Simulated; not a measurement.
Consider the isomerisation: `CC(=N)C[SiH3]` → `C=NC[SiH2]C`.

Gas-phase electronic energies from the program, PBE0-D4/def2-TZVP geometries. CCSD(T)/CBS adds triple-zeta CCSD(T) − MP2 to the extrapolated MP2 energy (def2 sets, frozen cores). DFT in def2-TZVPP. B3LYP here is the variant with VWN-RPA as its local correlation; programs differ in this. One conformer a species, not always the lowest.

Task: Is it downhill or uphill in electronic energy at CCSD(T)/CBS, and by how much? (Estimate.)

Result: The calculation gave: Uphill: ΔE = +5.3 kcal/mol.

Task: What do these levels give: PBE0-D4, B2PLYP, B3LYP, HF/def2-TZVPP, SCS-MP2/def2-TZVPP, CCSD/CBS(def2)? (An estimate is asked.)

Result: Computed: PBE0-D4 5.4, B2PLYP 4.6, B3LYP 4.0, HF/def2-TZVPP 5.6, SCS-MP2/def2-TZVPP 5.3, CCSD/CBS(def2) 5.3 kcal/mol.

Largest T1 diagnostic among the species: 0.012.

From PBE to PBE0 (25 % exact exchange), in def2-TZVPP and without D4, ΔE moves by +0.8 kcal/mol.

Wall times of runs on species here (14 atoms): PBE0-D4/def2-TZVPP single point (2 runs), 3.4 to 5.5 s each; CCSD(T)/def2-TZVPP single point (2 runs), 2.7 to 5.3 min each. They ran on 4 threads of Arm Neoverse V1 or virtual AMD Turin. The hosts were shared, and the program was a development build.
